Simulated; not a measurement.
Values are calculated unless marked as measured or tabulated.
He, configuration [He]. Level of theory: Dirac Kohn-Sham, PBE, spin-unpolarised, spherical densities, point nucleus (a radial shooting solver on a logarithmic mesh with Libxc functionals).

Radial electron density D(r) = 4 pi r^2 rho(r):

| r (bohr) | D(r) (e/bohr) |
|---|---|
| 0.03184 | 0.04131 |
| 0.03449 | 0.04796 |
| 0.03736 | 0.05564 |
| 0.04047 | 0.06448 |
| 0.04384 | 0.07464 |
| 0.0475 | 0.08632 |
| 0.05145 | 0.09969 |
| 0.05574 | 0.1150 |
| 0.06038 | 0.1324 |
| 0.06541 | 0.1523 |
| 0.07085 | 0.1749 |
| 0.07676 | 0.2004 |
| 0.08315 | 0.2293 |
| 0.09007 | 0.2617 |
| 0.09758 | 0.2980 |
| 0.1057 | 0.3386 |
| 0.1145 | 0.3836 |
| 0.124 | 0.4335 |
| 0.1344 | 0.4882 |
| 0.1456 | 0.5481 |
| 0.1577 | 0.6132 |
| 0.1708 | 0.6833 |
| 0.1851 | 0.7583 |
| 0.2005 | 0.8378 |
| 0.2172 | 0.9212 |
| 0.2352 | 1.008 |
| 0.2548 | 1.096 |
| 0.2761 | 1.186 |
| 0.2991 | 1.274 |
| 0.3214 | 1.352 |
| 0.3482 | 1.434 |
| 0.3771 | 1.509 |
| 0.4086 | 1.576 |
| 0.4426 | 1.631 |
| 0.4794 | 1.672 |
| 0.5194 | 1.698 |
| 0.5626 | 1.706 |
| 0.6095 | 1.696 |
| 0.6603 | 1.665 |
| 0.7153 | 1.615 |
| 0.7748 | 1.546 |
| 0.8394 | 1.459 |
| 0.9093 | 1.356 |
| 0.985 | 1.241 |
| 1.067 | 1.116 |
| 1.156 | 0.9865 |
| 1.252 | 0.8552 |
| 1.356 | 0.7265 |
| 1.469 | 0.6040 |
| 1.592 | 0.4908 |
| 1.724 | 0.3892 |
| 1.868 | 0.3008 |
| 2.024 | 0.2261 |
| 2.192 | 0.1649 |
| 2.375 | 0.1165 |
| 2.572 | 0.07940 |
| 2.787 | 0.05211 |
| 3.019 | 0.03280 |
| 3.27 | 0.01973 |
| 3.543 | 0.01130 |
| 3.838 | 0.006138 |

D(r) has 1 maximum, at r = 0.558 bohr.

The calculation behind this took 0.02 s on one thread of Arm Neoverse V2. The host was shared with other jobs, which can slow a run.
